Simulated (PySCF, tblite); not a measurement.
Isomers of [C6H7F3P]+ (charge +1), one GFN2-xTB conformer each. Single-point energies are computed at PBE0/pcSseg-1 (PySCF, gas phase, no added dispersion term), electronic only.

```
                 SMILES  GFN2-xTB relative energy (kJ/mol)
FC(F)(F)C1C=C[PH2+]C=C1                                0.0
FC(F)=C(F)[P@H+]1C=CCC1                               71.3
```

Conformers: `[F:1][C:2]([F:3])([F:4])[CH:5]1[CH:6]=[CH:7][PH2+:8][CH:9]=[CH:10]1` (charge +1) with C2–C5–C6–C7 -80°, C6–C7–P8–C9 -23°, C7–P8–C9–C10 23°, C2–C5–C10–C9 80°; `[F:1][C:2]([F:3])=[C:4]([F:5])[P@H+:6]1[CH:7]=[CH:8][CH2:9][CH2:10]1` (charge +1) with C2–C4–P6–C7 114°.

**Question.** What does PBE0/pcSseg-1 give for the same structures?

**Answer.** 
| SMILES | PBE0/pcSseg-1 E (Eh) | PBE0/pcSseg-1 (kJ/mol) | GFN2-xTB (kJ/mol) | point group |
| --- | --- | --- | --- | --- |
| FC(F)(F)C1C=C[PH2+]C=C1 | -872.68726 | 0.0 | 0.0 | Cs |
| FC(F)=C(F)[P@H+]1C=CCC1 | -872.65877 | 74.8 | 71.3 | C1 |

Both levels put the same isomer lowest. 

**Question.** Which frontier levels and rotational constants go with these structures?

**Answer.** 
```
                 SMILES  HOMO (eV, PBE0/pcSseg-1)  LUMO (eV)       A, B, C (MHz)
FC(F)(F)C1C=C[PH2+]C=C1                    -13.29      -6.32  2025, 985.1, 896.9
FC(F)=C(F)[P@H+]1C=CCC1                    -12.31      -5.75  2584, 641.6, 599.7
```

**Question.** What happens when harmonic zero-point energies from GFN2-xTB frequencies are added?

**Answer.** 
```csv
SMILES,ZPE (kJ/mol),electronic (kJ/mol),with ZPE (kJ/mol)
FC(F)(F)C1C=C[PH2+]C=C1,299.5,0.0,0.0
FC(F)=C(F)[P@H+]1C=CCC1,300.7,74.8,76.0
```

The zero-point energies span 1.2 kJ/mol. The order is unchanged.

Wall-clock times with 17 atoms in the input, where recorded: PBE0/pcSseg-1 NMR shielding in PySCF (2 runs), 2 min each. They ran on one thread of Intel Xeon at 2.5 GHz (where recorded). Each time covers all that its run computed. Some hosts were shared with other jobs.
